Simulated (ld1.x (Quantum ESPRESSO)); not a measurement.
## Logarithmic derivatives: plutonium, TM semilocal

plutonium, norm-conserving Troullier–Martins (semilocal form), made with ld1.x (Quantum ESPRESSO) 7.5 (PBE, scalar-relativistic). Core [Rn], reference 5f6 6d0 7s2 7p0. Waves: 7s (bound): rc 3.45 bohr; 6d (bound, empty): rc 2.60 bohr; 5f (bound): rc 1.55 bohr; 7p (bound, empty): rc 3.75 bohr. Local part: the p channel. Core correction: Bessel-smoothed model core inside 1.30 bohr.

The phase is arctan(r·u′/u) with u = r·R(r), unwrapped; energies in Ry, scanned from -2 to 5 Ry. A pole is an energy at which the radial function vanishes at the test radius. The pseudo phase is shifted by a multiple of π to meet the all-electron one at the reference energy, and phase errors are pseudo minus all-electron; the curves can meet again beyond the range given. Levels narrower than the energy grid can be missing from the lists of poles.

**Question.** For each channel, where are the poles, and over which energies does the pseudopotential scatter like the atom?

**Answer.**

```csv
channel,radius (bohr),reference energy (Ry),"poles, all-electron","poles, pseudo",unbroken range about the reference energy with phases within 0.05 rad,phase error 1 Ry above the reference energy (rad)
s,4.06,-0.28,"0.49, 4.31","0.46, 3.06",below 1.2,-0.014
p,4.06,-0.07,"-1.62, 1.45","0.93, 2.96",-1.5 to 0.2,-0.128
d,4.06,-0.10,"0.23, 3.04","0.23, 2.96",below 1.3,-0.006
f,4.06,-0.14,"-0.12, 2.06","-0.12, 2.07",below 3.3,+0.007
```

Phases in the s channel:

```tsv
E (Ry)	all-electron	pseudo
-2.00	1.367	1.366
-1.52	1.321	1.320
-1.04	1.222	1.220
-0.56	0.793	0.790
-0.08	-1.198	-1.200
0.40	-1.544	-1.551
0.88	-1.664	-1.685
1.36	-1.785	-1.874
1.84	-2.095	-3.365
2.32	-3.848	-4.512
2.80	-4.469	-4.665
3.28	-4.603	-4.749
3.76	-4.666	-4.853
4.24	-4.707	-5.355
4.72	-4.742	-7.578
```

The run behind this took 2.8 s of wall time on one thread (processor not recorded).
